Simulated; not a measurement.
Reaction (redistribution): `O[SiH2][SiH]([SiH3])S` + `O=C1C[SiH]1O` → `O[SiH2][SiH](O)S` + `O=C1C[SiH]1[SiH3]`

Program: an electronic-structure code. Geometries: PBE0-D4/def2-TZVP. ΔE: electronic, gas phase. CCSD(T)/CBS adds triple-zeta CCSD(T) − MP2 to the extrapolated MP2 energy (def2 sets, frozen cores). Functionals use def2-TZVPP. Each species was taken in one conformer, which may not be the lowest.

| level | ΔE (kJ/mol) | difference from CCSD(T)/CBS |
| --- | --- | --- |
| PBE-D4 | -12.1 | -0.1 |
| r2SCAN-D4 | -11.7 | 0.3 |
| B2PLYP | -13.4 | -1.4 |
| HF/def2-TZVPP | -14.7 | -2.7 |
| MP2/def2-TZVPP | -10.2 | 1.8 |
| CCSD/def2-TZVPP | -13.4 | -1.4 |
| CCSD(T)/def2-TZVPP | -13.6 | -1.6 |
| HF/CBS(def2) | -14.6 | -2.6 |
| MP2/CBS(def2) | -8.6 | 3.4 |
| CCSD/CBS(def2) | -11.8 | 0.2 |
| CCSD(T)/CBS | -12.0 | 0 |

Largest T1 diagnostic among the species: 0.017.

CCSD(T)/CBS has its own doubt, a few kJ/mol and more with outer-core shells, so smaller differences from it don't rank the levels.

Wall times of runs on species here (9 to 13 atoms): PBE-D4/def2-TZVPP single point (4 runs), 3 to 4.1 s each; CCSD(T)/def2-TZVPP single point (4 runs), 2.2 to 16 min each. They ran on 2 to 4 threads of Arm Neoverse V1 or Arm Neoverse V2. The hosts were shared, so the times are rough. The program was a development build.
